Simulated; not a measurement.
Values are calculated unless marked as measured or tabulated.
The nitrogen ion N3+, configuration 1s1 2s2 2p1 (not the ground configuration).

Code: a radial shooting solver on a logarithmic mesh with Libxc functionals. Model: Dirac Kohn-Sham, BLYP, spin-unpolarised, spherical densities, finite nucleus; open shells are shared between the two j in proportion to 2j + 1; Fermi nuclear charge, rms radius 2.5582 fm.

Energy parts (hartree):
| part | energy |
|---|---|
| total | -35.78805 |
| kinetic | 35.74896 |
| electron-nucleus | -77.99434 |
| Hartree | 10.08077 |
| exchange-correlation | -3.62345 |

Orbitals (lengths in bohr, moments of r in powers of bohr; <r^-3> diverges for s and p1/2):
orbital      occ.  eigenvalue (hartree)     <r>  <r^-3>
1s1/2           1             -18.75971  0.2193       -
2s1/2           2              -2.76571   1.027       -
2p1/2    0.333333              -2.40577  0.9240       -
2p3/2    0.666667              -2.40372  0.9249   7.970

The highest occupied level is 2p3/2 at -65.409 eV. The electron density at the nucleus is 127.3 e/bohr^3. The density falls to 0.001 e/bohr^3 at r = 2.39 bohr.

The run behind this took 0.05 s of wall time on one thread (processor not recorded).
